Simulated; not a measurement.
**What each rung costs, and what it gives**

Saddle point of CH₈N₂Si, singlet (CH₈N₂Si ([CH3][NH][SiH2][NH2]) → CH₅NSi ([CH3][N][SiH2]) + NH₃ (still joined by a long Si–N bond); bonds formed: N2–H5; bonds broken: N3–H5; bonds weakened to dative contacts: Si1–N2), PBE0-D4/def2-TZVP structure:

| atom | x (Å) | y (Å) | z (Å) |
| --- | --- | --- | --- |
| Si1 | 0.0912 | 0.7507 | 0.7995 |
| N2 | 1.5818 | -0.3601 | 0.9348 |
| N3 | -0.3372 | -0.2021 | -0.4686 |
| C4 | -1.3991 | -0.2930 | -1.4200 |
| H5 | 0.9764 | -0.7792 | 0.0269 |
| H6 | 0.6358 | 2.1396 | 0.6584 |
| H7 | -0.5819 | 0.7050 | 2.1371 |
| H8 | 1.6495 | -0.9815 | 1.7317 |
| H9 | 2.4920 | 0.0237 | 0.7107 |
| H10 | -1.4088 | 0.5358 | -2.1434 |
| H11 | -1.3020 | -1.2134 | -2.0071 |
| H12 | -2.3977 | -0.3253 | -0.9603 |

Barriers are electronic and count from the start structure reached by relaxing down the imaginary mode.

Computed with an electronic-structure code (basis: as named in each row); correlated methods freeze the cores. B3LYP uses VWN-RPA correlation. Extrapolation: Hartree–Fock as exp(−7.88 √X), correlation as X^−2.97.

Times are rough, for one single point on 4 threads of a shared host (Arm Neoverse V2).

The estimate by CCSD(T) at an estimated basis limit (MP2 extrapolated from triple and quadruple zeta, plus CCSD(T) − MP2 in triple zeta) is 53.73 kcal/mol.

```csv
method,basis,time (s),barrier (kcal/mol),method less estimate
HF,STO-3G,under 1,90.32,36.58
PBE-D4,STO-3G,under 1,52.18,-1.55
SPW92,def2-SVP,under 1,40.22,-13.51
B3LYP-D4,6-31G,under 1,51.15,-2.59
PBE-D4,def2-SVP,under 1,43.46,-10.28
PBE0-D4,def2-SVP,under 1,48.71,-5.03
SPW92,def2-TZVPP,1,43.02,-10.72
PBE-D4,def2-TZVPP,2,46.00,-7.73
BLYP-D4,def2-TZVPP,2,48.64,-5.09
BHLYP-D4,def2-TZVPP,2,57.93,4.20
B3LYP-D4,def2-TZVPP,2,52.41,-1.33
CAM-B3LYP-D4,def2-TZVPP,2,54.44,0.71
PBE0-D4,def2-TZVPP,2,50.83,-2.91
wB97M-V,def2-SVP,3,51.11,-2.63
CCSD(T),def2-SVP,3,52.50,-1.24
r2SCAN-D4,def2-TZVPP,4,50.29,-3.44
r2SCAN0-D4,def2-TZVPP,4,53.43,-0.30
B2PLYP,def2-TZVPP,4,52.81,-0.93
PBE-QIDH,def2-TZVPP,5,53.34,-0.39
RPA on PBE,def2-TZVPP,5,52.96,-0.77
wB97X-V,def2-TZVPP,6,54.79,1.05
wB97M-V,def2-TZVPP,7,53.71,-0.03
B97M-V,def2-TZVPP,8,52.95,-0.78
MP2,def2-QZVPP,20,52.20,-1.54
CCSD(T),def2-TZVPP,110,53.61,-0.12
```

All methods are single points on the PBE0-D4 structures.

The T1 diagnostic stays at or below 0.015.

Labels in which every atom is bracketed show which atoms are joined, not bond orders.
